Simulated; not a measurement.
Values are calculated unless marked as measured or tabulated.
Ionisation ladder of arsenic, from As I to As XXII. Each ion is in the ground configuration listed by NIST, and IE = E(next ion) - E(this ion). Code: a radial shooting solver on a logarithmic mesh with Libxc functionals. Model: Dirac Kohn-Sham, BLYP, spin-unpolarised, spherical densities, finite nucleus; open shells fill j = l - 1/2 first; Fermi nuclear charge, rms radius 4.0968 fm.

| species | configuration | E (hartree) | IE, Delta-SCF (eV) | IE, NIST (eV) | kind | error (eV) |
|---|---|---|---|---|---|---|
| As I | [Ar] 3d10 4s2 4p3 | -2261.33781 | 8.860 | 9.789 | exp. | -0.928 |
| As II | [Ar] 3d10 4s2 4p2 | -2261.01220 | 18.040 | 18.589 | exp. | -0.549 |
| As III | [Ar] 3d10 4s2 4p1 | -2260.34924 | 28.028 | 28.35 | exp. | -0.321 |
| As IV | [Ar] 3d10 4s2 | -2259.31925 | 50.837 | 50.2 | exp. | +0.687 |
| As V | [Ar] 3d10 4s1 | -2257.45104 | 63.850 | 62.8 | exp. | +1.080 |
| As VI | [Ar] 3d10 | -2255.10460 | 121.21 | 121.2 | exp. | 0.0 |
| As VII | [Ar] 3d9 | -2250.65012 | 151.39 | 147 | theory | +4.4 |
| As VIII | [Ar] 3d8 | -2245.08659 | 183.61 | 180 | theory | +3.6 |
| As IX | [Ar] 3d7 | -2238.33889 | 217.77 | 213 | theory | +4.8 |
| As X | [Ar] 3d6 | -2230.33589 | 253.78 | 247 | theory | +6.8 |
| As XI | [Ar] 3d5 | -2221.00956 | 291.57 | 296 | theory | -4.4 |
| As XII | [Ar] 3d4 | -2210.29441 | 332.25 | 333 | theory | -0.8 |
| As XIII | [Ar] 3d3 | -2198.08455 | 373.57 | 375 | theory | -1.4 |
| As XIV | [Ar] 3d2 | -2184.35593 | 416.54 | 418 | theory | -1.5 |
| As XV | [Ar] 3d1 | -2169.04851 | 461.08 | 460 | theory | +1.1 |
| As XVI | [Ar] | -2152.10397 | 588.63 | 588 | semi-emp. | +1.0 |
| As XVII | [Ne] 3s2 3p5 | -2130.47238 | 631.70 | 629 | semi-emp. | +2.9 |
| As XVIII | [Ne] 3s2 3p4 | -2107.25771 | 675.53 | 673 | semi-emp. | +2.6 |
| As XIX | [Ne] 3s2 3p3 | -2082.43244 | 720.04 | 729 | semi-emp. | -8.9 |
| As XX | [Ne] 3s2 3p2 | -2055.97129 | 773.55 | 774 | semi-emp. | -0.4 |
| As XXI | [Ne] 3s2 3p1 | -2027.54381 | 819.66 | 814 | semi-emp. | +5.7 |
| As XXII | [Ne] 3s2 | -1997.42197 | 913.90 | 912 | semi-emp. | +2.2 |

Reference values: NIST Atomic Spectra Database (exp. = measured, semi-emp. = semi-empirical, theory = theoretical value adopted there). Errors are taken from the NIST values before rounding. The ionisation energy per charge of the ion left behind rises most, in proportion, at As VI ([Ar] 3d10), from 12.770 to 20.202 eV. Against the entries that are not theoretical the mean signed error is -0.8 % and the largest -9.5 %. Spin polarisation and multiplet splitting are left out, so open shells lie too high by an amount that depends on their filling.

Beside tabulated values, note that spin-unpolarised runs miss the spin-polarisation part of the exchange energy of open shells.

Cost: 23 timed runs behind this took 0.07 to 0.15 s of wall time each (median 0.11 s), on one thread (processor not recorded).
